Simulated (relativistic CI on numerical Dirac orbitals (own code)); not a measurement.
# Line list: Electric-dipole lines, At³⁴⁺

Calculated at this level of theory: Dirac-Coulomb-Breit CI, separate exchange-only KLI orbitals for each configuration, model QED, unscaled Slater integrals (own radial code, finite nucleus).

Configurations in the expansion (outside the closed core [Ar] 3d10 4p6 4d10): 4s²4f⁵, 4s²4f⁴5s, 4s²4f⁴5p, 4s²4f³5s², 4s²4f³5s5p, 4s²4f³5p², 4s4f⁶, 4s²4f⁴6s. Levels of other configurations are missing.

| λ vac (Å) | Lower | Upper | A (s⁻¹) | gf | Branching (%) |
| --- | --- | --- | --- | --- | --- |
| 55.080 | 4s²4f⁵ ⁶H°9/2 [6] | 4s²4f⁴5s ⁶I7/2 [199] | 2.91e+05 | 1.06e-06 | 2.7 |
| 56.808 | 4s²4f⁵ ⁴I°9/2 [15] | 4s²4f⁴5s ⁶I7/2 [199] | 3.18e+05 | 1.23e-06 | 2.9 |
| 57.913 | 4s²4f⁵ ⁴G°9/2 [26] | 4s²4f⁴5s ⁶I7/2 [199] | 8.04e+05 | 3.23e-06 | 7.4 |
| 59.430 | 4s²4f⁵ ²H°11/2 [57] | 4s²4f⁴5s ⁶I9/2 [200] | 8.31e+04 | 4.40e-07 | 0.3 |
| 59.467 | 4s²4f⁵ ⁶P°7/2 [50] | 4s²4f⁴5s ⁶I7/2 [199] | 4.88e+04 | 2.07e-07 | 0.4 |
| 59.710 | 4s²4f⁵ ⁴H°9/2 [61] | 4s²4f⁴5s ⁶I9/2 [200] | 1.79e+04 | 9.55e-08 | 0.1 |
| 60.173 | 4s²4f⁵ ⁴G°7/2 [63] | 4s²4f⁴5s ⁶I7/2 [199] | 1.32e+05 | 5.74e-07 | 1.2 |
| 60.315 | 4s²4f⁵ ⁴F°9/2 [65] | 4s²4f⁴5s ⁶I7/2 [199] | 1.96e+05 | 8.56e-07 | 1.8 |
| 60.450 | 4s²4f⁵ ⁴F°7/2 [67] | 4s²4f⁴5s ⁶I7/2 [199] | 1.14e+04 | 4.98e-08 | 0.1 |
| 60.726 | 4s²4f⁵ ⁴G°9/2 [80] | 4s²4f⁴5s ⁶I9/2 [200] | 7.29e+04 | 4.03e-07 | 0.2 |
| 61.551 | 4s²4f⁵ ²H°11/2 [93] | 4s²4f⁴5s ⁶I9/2 [200] | 6.24e+04 | 3.55e-07 | 0.2 |
| 61.582 | 4s²4f⁵ ²H°9/2 [88] | 4s²4f⁴5s ⁶I7/2 [199] | 3.19e+04 | 1.45e-07 | 0.3 |
| 61.659 | 4s²4f⁵ ⁴H°11/2 [96] | 4s²4f⁴5s ⁶I9/2 [200] | 6.38e+05 | 3.64e-06 | 2.1 |
| 62.270 | 4s²4f⁵ ²H°9/2 [99] | 4s²4f⁴5s ⁶I7/2 [199] | 2.50e+04 | 1.16e-07 | 0.2 |
| 62.271 | 4s²4f⁵ ⁴G°7/2 [107] | 4s²4f⁴5s ⁶I9/2 [200] | 3.38e+04 | 1.96e-07 | 0.1 |
| 62.590 | 4s²4f⁵ ⁴H°11/2 [113] | 4s²4f⁴5s ⁶I9/2 [200] | 5.95e+04 | 3.49e-07 | 0.2 |
| 63.183 | 4s²4f⁵ ⁴H°9/2 [116] | 4s²4f⁴5s ⁶I7/2 [199] | 8.61e+03 | 4.12e-08 | 0.1 |
| 63.704 | 4s²4f⁵ ²H°11/2 [132] | 4s²4f⁴5s ⁶I9/2 [200] | 1.70e+05 | 1.03e-06 | 0.6 |
| 63.855 | 4s²4f⁵ ²G°9/2 [125] | 4s²4f⁴5s ⁶I7/2 [199] | 6.89e+03 | 3.37e-08 | 0.1 |
| 64.479 | 4s²4f⁵ ²G°9/2 [145] | 4s²4f⁴5s ⁶I9/2 [200] | 4.34e+03 | 2.71e-08 | 0.0 |
| 65.275 | 4s²4f⁵ ⁴F°9/2 [151] | 4s²4f⁴5s ⁶I7/2 [199] | 1.12e+04 | 5.73e-08 | 0.1 |
| 65.571 | 4s²4f⁵ ⁴G°11/2 [157] | 4s²4f⁴5s ⁶I9/2 [200] | 1.85e+04 | 1.19e-07 | 0.1 |
| 66.138 | 4s²4f⁵ ²I°11/2 [161] | 4s²4f⁴5s ⁶I9/2 [200] | 2.77e+04 | 1.81e-07 | 0.1 |
| 67.036 | 4s²4f⁵ ⁴G°5/2 [165] | 4s²4f⁴5s ⁶I7/2 [199] | 1.95e+04 | 1.05e-07 | 0.2 |
| 70.735 | 4s²4f⁵ ²F°5/2 [186] | 4s²4f⁴5s ⁶I7/2 [199] | 2.52e+04 | 1.51e-07 | 0.2 |
| 75.518 | 4s²4f⁵ ²D°5/2 [196] | 4s²4f⁴5s ⁶I7/2 [199] | 6.37e+03 | 4.36e-08 | 0.1 |

Terms are leading LS components. Brackets give the number of a level in order of energy, since labels repeat. The list gives strong lines, with weight on those to low levels, without lines whose two gauges differ by over a factor of 2.5, among the lowest 200 of 2907 levels, so that lines to higher ones, which can be the strongest, are missing. Levels whose partners in the same complex of configurations lie outside the list can be far off, and so can their lines. Rates are taken at the computed energies, electric ones in the length gauge.

At this charge energies of transitions that change n are usually good to better than 1 %, and those within a shell (Δn = 0) to a few per cent. Terms inside the open d or f shell come out 10 to 20 % too wide with unscaled integrals.

LS names give the leading component of a level, which can be under half, so a name can repeat, a term be missing and a line seem to break the LS rules.

Run time: the run behind this took 1.7 s of wall time on one thread (processor not recorded).
